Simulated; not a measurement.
Reactions of GeH₇NOSi, SMILES `N[SiH2][GeH2][OH]`.

Computed with an electronic-structure code on PBE0-D4/def2-TZVP structures; ΔE is electronic, products minus reactants. CCSD(T)/CBS is the MP2 limit (def2-TZVPP, def2-QZVPP) plus CCSD(T) − MP2 in def2-TZVPP, frozen cores. This one scheme is used for every species. DFT in def2-TZVPP. B3LYP here is the variant with VWN-RPA as its local correlation; programs differ in this. For Br, Ge, Se outer-core shells are correlated without core-valence functions, which leaves a few kJ/mol of doubt a bond. Scalar relativity is left out up to krypton. One conformer a species, not always the lowest.

```json
{"reaction": "`N[SiH2][GeH2][OH]` + SiH₄ → `[OH][GeH2][SiH2][SiH3]` + NH₃", "CCSD(T)/CBS(def2) (eV)": "0.35"}
{"reaction": "`N[SiH2][GeH2][OH]` + CH₄ → `[CH3][GeH2][SiH2]N` + H₂O", "CCSD(T)/CBS(def2) (eV)": "?"}
{"reaction": "`N[SiH2][GeH2][OH]` + CH₃OH → `CO[SiH2]N` + `[OH][GeH3]`", "CCSD(T)/CBS(def2) (eV)": "?"}
{"reaction": "`N[SiH2][GeH2][OH]` → `[NH2][GeH2][OH]` + `[SiH2]`", "CCSD(T)/CBS(def2) (eV)": "2.89"}
{"reaction": "`N[SiH2][GeH2][OH]` + H₂Se → `[OH][GeH2][SeH]` + `N[SiH3]`", "CCSD(T)/CBS(def2) (eV)": "?"}
{"reaction": "`N[SiH2][GeH2][OH]` + HBr → `[OH][GeH2][Br]` + `N[SiH3]`", "CCSD(T)/CBS(def2) (eV)": "-0.81"}
{"reaction": "`N[SiH2][GeH2][OH]` + H₂ → `N[SiH2][GeH3]` + H₂O", "CCSD(T)/CBS(def2) (eV)": "-0.04"}
{"reaction": "`N[SiH2][GeH2][OH]` + HCl → `N[SiH2][GeH2][Cl]` + H₂O", "CCSD(T)/CBS(def2) (eV)": "-0.60"}
{"reaction": "`N[SiH2][GeH2][OH]` + `NCF` → `[OH][GeH2][NH]CF` + `N[SiH3]`", "CCSD(T)/CBS(def2) (eV)": "-0.11"}
{"reaction": "`N[SiH2][GeH2][OH]` → `[OH][GeH3]` + `N[SiH]`", "CCSD(T)/CBS(def2) (eV)": "1.73"}
```

Q: Fill in the missing values. (Best estimate.)

A: Computed: `N[SiH2][GeH2][OH]` + CH₄ → `[CH3][GeH2][SiH2]N` + H₂O: +0.39 eV; `N[SiH2][GeH2][OH]` + CH₃OH → `CO[SiH2]N` + `[OH][GeH3]`: -1.02 eV; `N[SiH2][GeH2][OH]` + H₂Se → `[OH][GeH2][SeH]` + `N[SiH3]`: -0.57 eV.

Largest T1 diagnostic: 0.015, for `N[SiH]`.

Wall-clock times of runs on species here (2 to 13 atoms): PBE0-D4/def2-TZVPP single point (24 runs), 0.05 to 4.4 s each on 2 to 4 threads; PBE0-D4/def2-TZVP relaxation (24 runs), 0.15 s to 2.2 min each on 2 to 4 threads, plus one NVIDIA H100 GPU for one of the runs; CCSD(T)/def2-QZVPP single point (14 runs), 0.15 to 87 s each on 2 to 4 threads, plus one NVIDIA H100 GPU for one of the runs; MP2/def2-QZVPP single point (10 runs), 6 to 36 s each on 2 to 4 threads. They ran on various AMD EPYC, Arm Neoverse and Intel Xeon processors (where recorded). Some hosts and some GPUs were shared with other jobs. The program was a development build.
